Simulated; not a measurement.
A set of 12 reactions (group exchange), with CCSD(T)/CBS values in kJ/mol:

```json
{"reaction": "`N[Si@@H](F)O[Si@@H](N)F` + `COC` → 2 `CO[SiH](N)F`", "ΔE": "34.9"}
{"reaction": "`OC[SeH]` + `OC1CC1` → `OC1([SeH])CC1` + CH₃OH", "ΔE": "-4.8"}
{"reaction": "`[CH3][Al]([Cl])[GaH2]` + `BO` → `O[BH][GaH2]` + `[CH3][AlH][Cl]`", "ΔE": "49.7"}
{"reaction": "`O=C=[N][AlH][Cl]` + `F[SiH3]` → `F[SiH2][AlH][Cl]` + `N=C=O`", "ΔE": "157.2"}
{"reaction": "`CB[Te]C` + `C=N` → `C[Te]C=N` + `BC`", "ΔE": "104.5"}
{"reaction": "`[F][Al]([SiH3])[SH]` + `CCNN` → `[NH2][Al]([F])[SH]` + `CCN[SiH3]`", "ΔE": "-289.3"}
{"reaction": "`CC1(C)CC1` + `C[O][Zn][Cl]` → `CC[O][Zn][Cl]` + `CC1CC1`", "ΔE": "-3.0"}
{"reaction": "`[F][Al]([SiH3])[SH]` + `CCCCCCCO` → `[OH][Al]([F])[SiH3]` + `CCCCCCCS`", "ΔE": "-63.7"}
{"reaction": "`F[CH](F)[GaH2]` + SiH₄ → `F[CH]([SiH3])[GaH2]` + H–F", "ΔE": "-61.0"}
{"reaction": "`[SH][Ga]([SH])[Br]` + `CCC` → `C[CH](C)[Ga]([SH])[SH]` + HBr", "ΔE": "139.3"}
{"reaction": "`CC[BH][AlH][CH3]` + `CCCl` → `CCCCCl` + `[BH2][AlH][CH3]`", "ΔE": "30.6"}
{"reaction": "`[F][GeH2][SiH2]Cl` + `[NH2][GeH3]` → `[NH2][GeH2][SiH2]Cl` + `[F][GeH3]`", "ΔE": "-3.4"}
```

Computed with an electronic-structure code on PBE0-D4/def2-TZVP structures; ΔE is electronic, products minus reactants. CCSD(T)/CBS adds triple-zeta CCSD(T) − MP2 to the extrapolated MP2 energy (def2 sets, frozen cores). This one scheme is used for every species. Functionals use def2-TZVPP. B3LYP here is the variant with VWN-RPA as its local correlation; programs differ in this. def2 core potentials past Kr. For Br, Ga, Ge, Se, Te outer-core shells are correlated without core-valence functions, which leaves a few kJ/mol of doubt a bond. Scalar relativity is left out up to krypton. One conformer a species, not always the lowest.

**Question.** Give the mean, mean absolute and largest difference (level minus CCSD(T)/CBS, kJ/mol) for: PBE-D4, r2SCAN-D4, B3LYP-D4, PBE, PBE0, B3LYP, HF/def2-TZVPP, MP2/def2-TZVPP, SCS-MP2/def2-TZVPP, CCSD/def2-TZVPP, CCSD(T)/def2-TZVPP, HF/def2-QZVPP, MP2/def2-QZVPP, HF/CBS(def2). (Best estimate.)

**Answer.** The program gave:
```json
{"level": "PBE-D4", "mean": "3.3", "mean absolute": "9.5", "largest": "37.6"}
{"level": "r2SCAN-D4", "mean": "3.1", "mean absolute": "5.6", "largest": "17.1"}
{"level": "B3LYP-D4", "mean": "2.3", "mean absolute": "4.8", "largest": "17.3"}
{"level": "PBE", "mean": "4.7", "mean absolute": "11.7", "largest": "39.2"}
{"level": "PBE0", "mean": "4.9", "mean absolute": "9.1", "largest": "26.9"}
{"level": "B3LYP", "mean": "4.5", "mean absolute": "8.3", "largest": "27.2"}
{"level": "HF/def2-TZVPP", "mean": "8.0", "mean absolute": "13.5", "largest": "42.7"}
{"level": "MP2/def2-TZVPP", "mean": "-0.8", "mean absolute": "4.2", "largest": "-16.4"}
{"level": "SCS-MP2/def2-TZVPP", "mean": "0.5", "mean absolute": "4.9", "largest": "14.1"}
{"level": "CCSD/def2-TZVPP", "mean": "2.2", "mean absolute": "2.9", "largest": "12.3"}
{"level": "CCSD(T)/def2-TZVPP", "mean": "1.7", "mean absolute": "2.1", "largest": "10.0"}
{"level": "HF/def2-QZVPP", "mean": "7.6", "mean absolute": "13.7", "largest": "41.8"}
{"level": "MP2/def2-QZVPP", "mean": "-1.9", "mean absolute": "4.9", "largest": "-19.6"}
{"level": "HF/CBS(def2)", "mean": "7.5", "mean absolute": "13.7", "largest": "41.6"}
```

The largest T1 diagnostic in the set is 0.018, for `N=C=O` (customary mark 0.02).

CCSD(T)/CBS is a level of theory with its own doubt, and the functionals carry their triple-zeta basis error, so these figures describe this set and don't rank the functionals.

Wall-clock times of runs on species here (2 to 24 atoms): PBE-D4/def2-TZVPP single point (46 runs), 0.2 to 12 s each on 2 to 4 threads, plus one NVIDIA H100 GPU for 3 of the runs; B3LYP-D4/def2-TZVPP single point (46 runs), 0.25 to 28 s each on 2 to 4 threads, plus one NVIDIA H100 GPU for 3 of the runs; r2SCAN-D4/def2-TZVPP single point (46 runs), 0.5 to 20 s each on 2 to 4 threads, plus one NVIDIA H100 GPU for 3 of the runs; CCSD(T)/def2-QZVPP single point (10 runs), 0.75 to 87 s each on 2 threads, plus one NVIDIA H100 GPU for 2 of the runs; PBE0-D4/def2-TZVP relaxation (46 runs), 0.76 s to 3 min each on 2 to 4 threads, plus one NVIDIA H100 GPU for 6 of the runs; PBE0-D4/def2-TZVP vibrational analysis (37 runs), 1.2 s to 5 min each on 2 to 4 threads, plus one NVIDIA H100 GPU for 2 of the runs. They ran on various AMD EPYC, Arm Neoverse and Intel Xeon processors (where recorded). Some hosts and some GPUs were shared with other jobs. The program was a development build.
